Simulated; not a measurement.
All-electron atom: Md in [Rn] 5f13 7s2 (the NIST ground configuration).

All-electron calculation, scalar-relativistic Kohn-Sham, Slater X-alpha with alpha = 0.879, spin-polarised, spherical densities, point nucleus; open shells are filled with parallel spins first (spin-orbit coupling, left out, can overturn this in heavy ions). Program: a radial shooting solver on a logarithmic mesh with Libxc functionals.

Energy parts (hartree):
| part | energy |
|---|---|
| total | -35797.9347 |
| kinetic | 44263.1497 |
| electron-nucleus | -92534.8146 |
| Hartree | 13180.7854 |
| exchange | -707.0551 |

Orbitals (lengths in bohr, moments of r in powers of bohr):
orbital  occ.  eigenvalue (hartree)      <r>   <1/r>
1s down     1             -5401.462  0.01176   148.2
1s up       1             -5401.462  0.01176   148.2
2s up       1             -1050.204  0.04932   34.96
2s down     1             -1050.204  0.04932   34.96
2p up       3             -838.2959  0.04743   27.31
2p down     3             -838.2955  0.04743   27.31
3s up       1             -273.3642   0.1276   12.73
3s down     1             -273.3567   0.1276   12.73
3p up       3             -215.7989   0.1343   10.63
3p down     3             -215.7909   0.1343   10.63
3d up       5             -173.5064   0.1228   9.740
3d down     5             -173.4999   0.1227   9.740
4s up       1             -73.48475   0.2735   5.584
4s down     1             -73.47917   0.2735   5.584
4p up       3             -54.74685   0.2992   4.759
4p down     3             -54.74162   0.2992   4.759
4d up       5             -38.59716   0.3087   4.294
4d down     5             -38.59135   0.3087   4.294
4f up       7             -22.36605   0.2974   3.958
4f down     7             -22.35805   0.2974   3.958
5s up       1             -17.02320   0.5524   2.595
5s down     1             -16.99919   0.5522   2.597
5p up       3             -10.97794   0.6286   2.191
5p down     3             -10.94854   0.6283   2.192
5d up       5              -5.39884   0.7239   1.844
5d down     5              -5.36599   0.7237   1.845
6s up       1              -2.39334    1.214   1.097
6s down     1              -2.36564    1.217   1.095
6p up       3              -1.00907    1.560  0.8297
6p down     3              -0.99013    1.567  0.8256
5f up       7              -0.32595    1.047   1.280
5f down     6              -0.29512    1.055   1.275
7s up       1              -0.16680    3.621  0.3450
7s down     1              -0.16489    3.644  0.3426

The highest occupied level is 7s down at -4.487 eV. Summed over all electrons, <r^2> = 80.68 bohr^2, which gives a Langevin (diamagnetic) susceptibility term of -63.9 x 10^-6 cm^3/mol.

Timing: the run behind this took 0.42 s of wall time on one thread (processor not recorded).
